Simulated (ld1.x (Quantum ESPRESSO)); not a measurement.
## Pseudopotential generation for Mg (Z = 12): TM, LDA (PZ), scalar-relativistic.

magnesium, norm-conserving Troullier–Martins (Kleinman–Bylander form), made with ld1.x (Quantum ESPRESSO) 7.5 (LDA (PZ), scalar-relativistic). Core [He] 2s2, reference 2p6 3s1.5 3p0.5. Waves: 2p (bound): rc 1.15 bohr; 3s (bound): rc 1.90 bohr. Local part: the s channel. Core correction: none.

Occupied shells without a wave of their own: 3p. They enter only through the test configuration that unscreens the potential.

All-electron outer shells of the reference configuration (LDA (PZ), scalar-relativistic, ld1.x):

```csv
shell,level (eV),outermost node (bohr),outermost maximum (bohr)
1s,-1254.51,–,0.09
2s,-80.35,0.18,0.55
2p,-47.78,–,0.48
3s,-5.31,0.90,2.47
3p,-1.79,0.95,3.41
```

(1) Estimate the cutoffs (Ry, on a coarse ladder) from which the occupation-weighted sum of valence levels, in a spherical-Bessel basis at the reference potential, stays within 10 and 1 mRy of its value at 400 Ry.

(2) Does the potential have ghost states?

(3) Which valence shell sets the plane-wave cutoff?

(4) Tests: 2p6 3s2 3p0; 2p6 3s1 3p0; 2p6 3s0 3p0; 2p5 3s2 3p0; 2p6 3s0 3p1; 2p6 3s0 3p2; 2p6 3s1 3p1. Which has the largest error in its energy relative to the reference configuration, and how large is it?

## Answers

(1) 140 Ry and 260 Ry.

(2) No extra level below or beside the all-electron valence levels (p, s, d, f tested).

(3) 2p: its level needs 160 Ry to come within 1 mRy, against 80 Ry for 3p.

(4) 2p6 3s0 3p2, with -971 meV (all-electron minus pseudo) on +5.54 eV.

Cost: the calculation behind this took 1.2 s (wall time) on one thread (processor not recorded).
